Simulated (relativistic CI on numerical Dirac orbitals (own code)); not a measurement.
Energy levels of Ts⁷⁵⁺

These numbers are calculated, not measured: Dirac-Coulomb-Breit CI, orbitals from a KLI potential per configuration, model QED, unscaled Slater integrals (own radial code, finite nucleus).

Configuration list (outside the closed core [Ar] 3d10): 4s²4p⁶4d⁶, 4s²4p⁶4d⁵4f, 4s²4p⁵4d⁷, 4s²4p⁴4d⁸, 4s4p⁶4d⁷, 4s4p⁶4d⁶4f, 4s²4p⁶4d⁵5s, 4p⁶4d⁸, 4s²4p⁶4d⁵5p, 4s²4p⁶4d⁴5s², 4s²4p⁶4d⁵5d, 4s²4p⁴4d⁷5s, 4s²4p⁶4d⁵6s, 4s4p⁶4d⁶5s, 4s4p⁶4d⁵5s², 4p⁶4d⁷5s. Levels of other configurations are missing.

The lowest level is 4s²4p⁶4d⁶ ³F4, with 43 % of that term; Hund's rules for 4s²4p⁶4d⁶ give ⁵D with J = 4, of which the calculation keeps J, while another term leads.

| No. | Configuration | Term | J | E (Ry) | % | Next component (%) |
| --- | --- | --- | --- | --- | --- | --- |
| 1 | 4s²4p⁶4d⁶ | ³F | 4 | 0.0000 | 43 | 22 ⁵D |
| 2 | 4s²4p⁶4d⁶ | ³P | 2 | 0.4405 | 34 | 23 ³D |
| 3 | 4s²4p⁶4d⁶ | ³P | 0 | 1.5726 | 60 | 32 ¹S |
| 4 | 4s²4p⁶4d⁶ | ⁵D | 3 | 13.7967 | 51 | 32 ³F |
| 5 | 4s²4p⁶4d⁶ | ⁵D | 4 | 13.8131 | 47 | 23 ³H |
| 6 | 4s²4p⁶4d⁶ | ⁵D | 1 | 14.0591 | 38 | 32 ³P |
| 7 | 4s²4p⁶4d⁶ | ³G | 5 | 14.2918 | 63 | 37 ³H |
| 8 | 4s²4p⁶4d⁶ | ³H | 6 | 14.3205 | 62 | 38 ¹I |
| 9 | 4s²4p⁶4d⁶ | ³F | 2 | 14.6591 | 46 | 29 ³P |
| 10 | 4s²4p⁶4d⁶ | ³D | 3 | 14.7721 | 36 | 23 ³G |
| 11 | 4s²4p⁶4d⁶ | ³P | 0 | 15.1905 | 50 | 44 ¹S |
| 12 | 4s²4p⁶4d⁶ | ³P | 1 | 15.5708 | 77 | 19 ³D |
| 13 | 4s²4p⁶4d⁶ | ¹G | 4 | 15.5883 | 52 | 25 ³F |
| 14 | 4s²4p⁶4d⁶ | ³F | 3 | 15.6370 | 59 | 36 ¹F |
| 15 | 4s²4p⁶4d⁶ | ¹D | 2 | 15.6766 | 34 | 25 ³P |
| 16 | 4s²4p⁶4d⁶ | ⁵D | 2 | 27.8653 | 66 | 19 ³P |
| 17 | 4s²4p⁶4d⁶ | ⁵D | 0 | 27.9743 | 68 | 29 ¹S |
| 18 | 4s²4p⁶4d⁶ | ³H | 4 | 28.1925 | 42 | 32 ³F |
| 19 | 4s²4p⁶4d⁶ | ⁵D | 3 | 28.3183 | 40 | 20 ³G |
| 20 | 4s²4p⁶4d⁶ | ³H | 5 | 28.4726 | 63 | 37 ³G |
| 21 | 4s²4p⁶4d⁶ | ¹I | 6 | 28.6759 | 62 | 38 ³H |
| 22 | 4d⁵(2F)4f | ³H° | 4 | 28.7173 | 22 | 21 ³G° |
| 23 | 4s²4p⁶4d⁶ | ³D | 1 | 28.8461 | 51 | 36 ³P |
| 24 | 4s²4p⁶4d⁶ | ³F | 3 | 28.8500 | 44 | 33 ³G |
| 25 | 4d⁵(2F)4f | ³G° | 3 | 28.9313 | 21 | 20 ³F° |
| 26 | 4s²4p⁶4d⁶ | ¹G | 4 | 29.0329 | 46 | 42 ³G |
| 27 | 4s²4p⁶4d⁶ | ³F | 2 | 29.0994 | 35 | 31 ³P |
| 28 | 4d⁵(2F)4f | ³F° | 2 | 29.1520 | 26 | 19 ³D° |
| 29 | 4d⁵(2D)4f | ³H° | 5 | 29.4679 | 20 | 19 ³I° |
| 30 | 4d⁵(2D)4f | ³D° | 1 | 29.6703 | 27 | 22 ⁵D° |
| 31 | 4s²4p⁶4d⁶ | ³F | 2 | 29.7550 | 62 | 23 ³P |
| 32 | 4d⁵(2D)4f | ³P° | 0 | 29.7884 | 48 | 37 ⁵D° |
| 33 | 4s²4p⁶4d⁶ | ³F | 4 | 30.0798 | 62 | 34 ¹G |
| 34 | 4s²4p⁶4d⁶ | ¹D | 2 | 30.9336 | 68 | 15 ³P |
| 35 | 4s²4p⁶4d⁶ | ¹S | 0 | 31.9482 | 74 | 25 ³P |
| 36 | 4d⁵(2D)4f | ³F° | 4 | 33.8485 | 28 | 18 ³G° |
| 37 | 4d⁵(2D)4f | ³H° | 6 | 33.9530 | 32 | 25 ⁵G° |
| 38 | 4d⁵(2F)4f | ³D° | 2 | 34.4948 | 23 | 16 ³P° |
| 39 | 4d⁵(2D)4f | ³G° | 5 | 34.9655 | 26 | 16 ³H° |
| 40 | 4d⁵(2F)4f | ³F° | 3 | 35.1144 | 20 | 20 ³D° |
| 41 | 4d⁵(4P)4f | ³D° | 1 | 36.1067 | 30 | 23 ³P° |
| 42 | 4p⁵4d⁷(4F) | ⁵G° | 6 | 39.2103 | 53 | 39 ³H° |
| 43 | 4p⁵4d⁷(2D) | ³P° | 0 | 39.6898 | 59 | 33 ¹S° |
| 44 | 4p⁵4d⁷(2G) | ³G° | 5 | 39.7244 | 41 | 30 ⁵F° |
| 45 | 4p⁵4d⁷(2P) | ³D° | 3 | 39.8318 | 45 | 17 ³F° |
| 46 | 4p⁵4d⁷(2D) | ³F° | 4 | 40.6340 | 43 | 18 ⁵D° |
| 47 | 4p⁵4d⁷(2P) | ³P° | 2 | 40.6497 | 30 | 20 ³D° |
| 48 | 4p⁵4d⁷(4F) | ³F° | 4 | 40.9466 | 40 | 16 ⁵D° |
| 49 | 4p⁵4d⁷(2D) | ³P° | 2 | 40.9953 | 30 | 25 ¹D° |
| 50 | 4p⁵4d⁷(2P) | ³D° | 3 | 41.1090 | 26 | 13 4s²4p⁶4d⁵4f ³D° |
| 51 | 4p⁵4d⁷(2D) | ³P° | 1 | 41.5113 | 18 | 14 ¹P° |
| 52 | 4p⁵4d⁷(2D) | ³D° | 3 | 41.6518 | 45 | 12 ¹F° |
| 53 | 4d⁵(2F)4f | ³H° | 4 | 42.2356 | 21 | 20 ⁵F° |
| 54 | 4s²4p⁶4d⁶ | ³P | 1 | 42.3215 | 54 | 45 ⁵D |
| 55 | 4d⁵(2F)4f | ³G° | 3 | 42.3353 | 22 | 19 ⁵F° |
| 56 | 4p⁵4d⁷(2D) | ¹P° | 1 | 42.3543 | 20 | 18 ³D° |
| 57 | 4d⁵(2F)4f | ³F° | 2 | 42.4565 | 22 | 21 ⁷F° |
| 58 | 4d⁵(2G)4f | ³H° | 5 | 42.5879 | 24 | 19 ⁵I° |
| 59 | 4d⁵(2H)4f | ³I° | 6 | 42.5893 | 30 | 29 ³K° |
| 60 | 4d⁵(4P)4f | ⁵D° | 0 | 42.6428 | 34 | 28 ³P° |
| 61 | 4d⁵(2F)4f | ³D° | 1 | 42.6517 | 21 | 17 ⁷F° |
| 62 | 4d⁵(2F)4f | ³I° | 5 | 42.7359 | 19 | 19 ³G° |
| 63 | 4d⁵(4D)4f | ⁵H° | 3 | 42.7922 | 22 | 20 ⁵G° |
| 64 | 4d⁵(4G)4f | ³G° | 4 | 42.8446 | 21 | 19 ⁵H° |
| 65 | 4d⁵(2H)4f | ³K° | 7 | 42.8778 | 31 | 22 ³L° |
| 66 | 4d⁵(4D)4f | ⁵G° | 2 | 42.8822 | 43 | 19 ³F° |
| 67 | 4d⁵(2F)4f | ³F° | 3 | 43.0352 | 24 | 16 ³G° |
| 68 | 4s²4p⁶4d⁶ | ¹G | 4 | 43.0369 | 31 | 25 ³F |
| 69 | 4d⁵(2H)4f | ³L° | 8 | 43.1652 | 25 | 23 ³M° |
| 70 | 4d⁵(2F)4f | ³I° | 6 | 43.2177 | 21 | 20 ¹I° |

Energies count from the lowest computed level; ° marks odd parity. Percentages are summed over parent terms; the parents shown are those of the largest component, closed shells are left out there.

The mean weight of the leading LS term, summed over parents, in these 70 levels is 40 %, and that of the leading jj configuration (from the same eigenvectors) 96 %, so jj coupling describes them better and the LS labels are nominal.

At this charge energies of transitions that change n are usually good to better than 1 %, and those within a shell (Δn = 0) to a few per cent.

LS names give the leading component of a level, which can be under half, so a name can repeat, a term be missing and a line seem to break the LS rules.

Cost: the run behind this took 2.9 s on one thread (processor not recorded).
